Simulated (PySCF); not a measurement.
C5H11NO2Si.
Geometry (GFN2-xTB, Å), atoms numbered from 1 in this order:
```
atom  x, y, z in Å
C1    -2.7624   -0.9113    0.0169
C2    -1.3713   -0.8229    0.6315
C3    -0.7682    0.5594    0.4527
C4    -0.3066    0.9061   -0.9684
Si5    1.3672    1.2586   -0.1239
C6     2.9324    0.1991   -0.4290
N7     2.9447   -1.0097    0.1740
O8     3.8515    0.5882   -1.1216
O9     0.4883    0.6522    1.1504
H10   -2.7296   -0.6569   -1.0398
H11   -3.1581   -1.9187    0.1179
H12   -3.4421   -0.2224    0.5132
H13   -0.7065   -1.5553    0.1668
H14   -1.4192   -1.0427    1.7001
H15   -1.4353    1.3201    0.8675
H16   -0.3567    0.0553   -1.6420
H17   -0.8330    1.7418   -1.4155
H18    1.7027    2.6743   -0.0022
H19    3.7684   -1.5896    0.1121
H20    2.2286   -1.2524    0.8361
```

Probes without a nucleus sit at each ring's centroid and 1 Å off its mean plane on both sides; NICS is minus the shielding there, NICSzz its component along the normal. Level: GIAO PBE0/pcSseg-1 (PySCF, non-relativistic, gas phase) on the GFN2-xTB geometry, one conformer.

Ring bond lengths (Å), with Mayer bond orders in brackets: C3–C4 1.534 (0.96), C4–Si5 1.908 (0.93), Si5–O9 1.663 (0.98), O9–C3 1.440 (0.85).

Question: What do the NICS probes read (ppm)?

Answer: 
```
        ring                                                    type  NICS(0)  NICS(1), two faces  NICS(1)zz, two faces  rms pucker (Å)  centre to ring atoms, mean (Å)
C3–C4–Si5–O9  4-membered ring with O and Si; formal bonds all single     -2.4         -0.8 / -0.1             4.3 / 2.0            0.04                            1.15
```

Question: What can be read from them?

Answer: 
- C3–C4–Si5–O9: mean NICS(1)zz 3.1 ppm, deshielded. C3, C4, Si5 have four or more neighbours, so the value isn't read as a sign of a π ring current.

Question: At the first NICS(1) probe listed for ring C3–C4–Si5–O9, 1 Å off the ring, what do the in-plane components average?

Answer: The isotropic value is a third of the trace: (3 × -0.8 − (4.3))/2 = -3.4 ppm.

Question: How shielded are the nuclei of the rings and their hydrogens (means over atoms taken as equivalent)?

Answer: 
| atoms | environment | σ isotropic (ppm) |
| --- | --- | --- |
| C3 | sp3 carbon bound to oxygen | 104.5 |
| C4 | sp3 carbon bound to silicon | 158.9 |
| Si5 | oxygen-bound silicon | 355.9 |
| O9 | silyl ether oxygen | 237.5 |
| H15 | methine hydrogen | 27.06 |
| H16 | methylene hydrogen | 29.99 |
| H17 | methylene hydrogen | 29.46 |
| H18 | Si–H hydrogen | 26.19 |

Hardware: Intel Xeon at 2.50 GHz, one thread (shared host). Cost: 2.7 min wall, 2.3 min CPU (grids of density and orbitals included), 0.96 GiB resident at most. This is the whole shielding run at PBE0/pcSseg-1, SCF included.
